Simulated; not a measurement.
Reaction (redistribution): `O[Si](Br)(Br)Br` + `[CH3][Sn]([F])([F])[Cl]` → `O[Si](Cl)(Br)Br` + `[CH3][Sn]([F])([F])[Br]`

Isolated molecules relaxed with PBE0-D4/def2-TZVP; ΔE leaves out vibrations. CCSD(T)/CBS is the MP2 limit (def2-TZVPP, def2-QZVPP) plus CCSD(T) − MP2 in def2-TZVPP, frozen cores. DFT in def2-TZVPP. B3LYP here is the variant with VWN-RPA as its local correlation; programs differ in this. Elements past krypton have def2 core potentials. For Br, Sn outer-core shells are correlated without core-valence functions, which leaves a few kJ/mol of doubt a bond. Scalar relativity is left out up to krypton. Each species was taken in one conformer, which may not be the lowest.

`O[Si](Br)(Br)Br`:

```xyz
6

O     1.182   -0.227    0.667
Si   -0.133    0.154   -0.197
Br   -0.827   -1.570   -1.379
Br   -1.783    0.788    1.117
Br    0.454    1.791   -1.520
H     1.107   -0.935    1.312
```

`[CH3][Sn]([F])([F])[Cl]`:

```xyz
8

C    -1.195   -0.051   -0.284
Sn    0.845    0.038    0.231
F     1.244    1.594    1.251
F     1.339   -1.386    1.393
Cl    2.360    0.004   -1.492
H    -1.778   -0.038    0.636
H    -1.438    0.813   -0.899
H    -1.377   -0.972   -0.835
```

`O[Si](Cl)(Br)Br`:

```xyz
6

O     0.086   -1.192   -0.663
Si    0.130    0.237    0.096
Cl   -0.711    1.699   -1.040
Br   -0.970    0.149    2.001
Br    2.237    0.689    0.448
H    -0.773   -1.582   -0.842
```

`[CH3][Sn]([F])([F])[Br]`:

Z-matrix (Å, degrees):
```
C
Sn 1 2.108
H 1 1.088 2 108.7
H 1 1.089 2 108.8 3 120.3
H 1 1.089 2 107.9 3 -119.9
F 2 1.905 1 110.9 3 61.7
F 2 1.904 1 110.9 3 175.5
Br 2 2.442 1 117.9 3 -61.4
```

```
         level  ΔE (kJ/mol)
     revPBE-D4        -17.9
      B3LYP-D4        -19.9
       LC-ωPBE        -19.2
MP2/def2-QZVPP        -18.5
```

(1) What does CCSD(T)/CBS give? (Best estimate.)

Largest T1 diagnostic among the species: 0.013.

Answers

(1) Computed: -19.4 kJ/mol. The listed levels differ from it by 1.5, -0.5, 0.2, 0.9 kJ/mol.

In def2-TZVPP, CCSD(T) changes the Hartree–Fock value by +3.9 kJ/mol (the triples alone add +0.5 kJ/mol) and MP2 changes it by +4.3 kJ/mol. Leaving LDA and LC-ωPBE aside and taking each functional with its dispersion term where it has one, the values, not all of them listed here, spread over 2.7 kJ/mol, from BHLYP-D4 to revPBE-D4.

CCSD(T)/CBS has its own doubt, a few kJ/mol and more with outer-core shells, so smaller differences from it don't rank the levels.

Wall times of runs on species here (6 to 8 atoms): revPBE-D4/def2-TZVPP single point (4 runs), 1.4 to 3.4 s each on 2 to 4 threads; BHLYP-D4/def2-TZVPP single point (4 runs), 2.7 to 8 s each on 2 to 4 threads; LC-wPBE/def2-TZVPP single point (2 runs), 3.2 to 4.3 s each on 2 to 4 threads; B3LYP-D4/def2-TZVPP single point (4 runs), 3.7 to 10 s each on 2 to 4 threads; PBE0-D4/def2-TZVP relaxation (4 runs), 8.5 to 58 s each on 2 to 4 threads, plus one NVIDIA H100 GPU for one of the runs; CCSD(T)/def2-TZVPP single point (4 runs), 3.1 s to 6.8 min each on 2 to 4 threads, plus one NVIDIA H100 GPU for one of the runs. They ran on AMD EPYC 7R13 or Arm Neoverse V2 (where recorded). Some hosts and some GPUs were shared with other jobs. The program was a development build.
